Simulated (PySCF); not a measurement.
**Trend along the halogens: MSi molecules**

PBE0 with double-zeta basis sets in PySCF, for the lowest determinant that a PBE0 search found; no spin–orbit coupling. De refers to high-spin ground-configuration atoms. A positive dipole means M(−)Si(+).

| M | basis | state (unpaired electrons) | Re (Å) | ωe (cm⁻¹) | De (eV) | μ (D) |
| --- | --- | --- | --- | --- | --- | --- |
| Cl | def2-SVPD | doublet (π ↑) | 2.101 | 518 | 4.36 | 1.05 |
| Br | pcseg-1 | doublet (π ↑) | 2.255 | 416 | 3.80 | 0.94 |
| I | x2c-SVPall | doublet (π ↑) | 2.451 | 366 | 3.30 | 0.52 |
| At | cc-pV(D+d)Z/cc-pVDZ-PP | doublet (π ↑) | 2.551 | 333 | 3.01 | 0.40 |

(1) By what factor does the well depth vary along the series?

The rows differ in basis set, which adds steps of its own.

Down a group the atoms grow and get heavier, so bonds lengthen and wavenumbers fall; this series shows no clear exception.

Spin–orbit coupling is left out, which matters for elements this heavy, above all for dissociation energies. States were picked by a PBE0 search and need not be the measured ground states.

Answers

(1) At PBE0 it runs from 3.01 eV (SiAt) to 4.36 eV (SiCl), a factor of 1.45.
